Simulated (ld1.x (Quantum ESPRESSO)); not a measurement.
Po (Z = 84), TM: configuration errors across variants

polonium, norm-conserving Troullier–Martins (Kleinman–Bylander form), made with ld1.x (Quantum ESPRESSO) 7.5 (LDA (PZ), non-relativistic). Core [Xe] 4f14 5d10, reference 6s1.75 6p4.25. Waves: 6p (bound): rc 2.20 bohr; 6s (bound): rc 1.90 bohr. Local part: the s channel. Core correction: none.

All-electron excitation energies from the reference (eV): (1) 6s2 6p4 -1.879; (2) 6s2 6p3 7.611; (3) 6s2 6p2 24.777; (4) 6s2 6p0 84.737; (5) 6s2 6p3.5 1.957; (6) 6s2 6p1 50.309; (7) 6s2 6p4.3 -3.360; (8) 6s1.75 6p4.25 spin -0.436; (9) 6s2 6p4 spin -2.310.

Spin tests fill each open shell by Hund’s rule, majority spin first.

A true bound ghost makes a file unfit for plane-wave use even where its test errors are small: the radial tests pick states by their node count and pass the ghost by.

Errors AE − PS in meV (a dash: test not solved or not reliable):

```csv
change,(1),(2),(3),(4),(5),(6),(7),(8),(9),bound ghosts
base,+0.3,+4.8,+30,+277,+1.2,+101,+0.7,+105,+84,none
wave 6s (bound): rc 1.90 bohr becomes 6s (bound): rc 1.28 bohr,+12,-95,-254,-594,-34,-443,+32,+110,+98,"p, s (extra level of the local part)"
wave 6s (bound): rc 1.90 bohr becomes 6s (bound): rc 1.46 bohr,+0.6,+12,+83,+802,+2.7,+295,+1.2,+106,+102,"p, s (extra level of the local part)"
wave 6s (bound): rc 1.90 bohr becomes 6s (bound): rc 2.18 bohr,+0.4,+4.7,+28,+267,+1.2,+97,+0.7,+105,+83,none
wave 6s (bound): rc 1.90 bohr becomes 6s (bound): rc 2.40 bohr,+0.2,+5.2,+32,+289,+1.2,+107,+0.6,+105,+84,none
wave 6s (bound): rc 1.90 bohr becomes 6s (bound): rc 2.66 bohr,0.0,+6.8,+41,+356,+1.4,+136,+0.5,+104,+84,none
wave 6s (bound): rc 1.90 bohr becomes 6s (bound): rc 2.86 bohr,-0.2,+9.1,+55,+444,+1.7,+175,+0.3,+104,+85,none
```

(1) Give the same row for: wave 6s (bound): rc 1.90 bohr becomes 6s (bound): rc 1.74 bohr.

## Answers

(1) +0.3, +5.3, +33, +324, +1.3, +116, +0.6, +105, +84; bound ghosts: none.

Run times: 8 timed runs behind this took 1.4 to 2.3 s of wall time each (median 1.5 s), on one thread (processor not recorded).
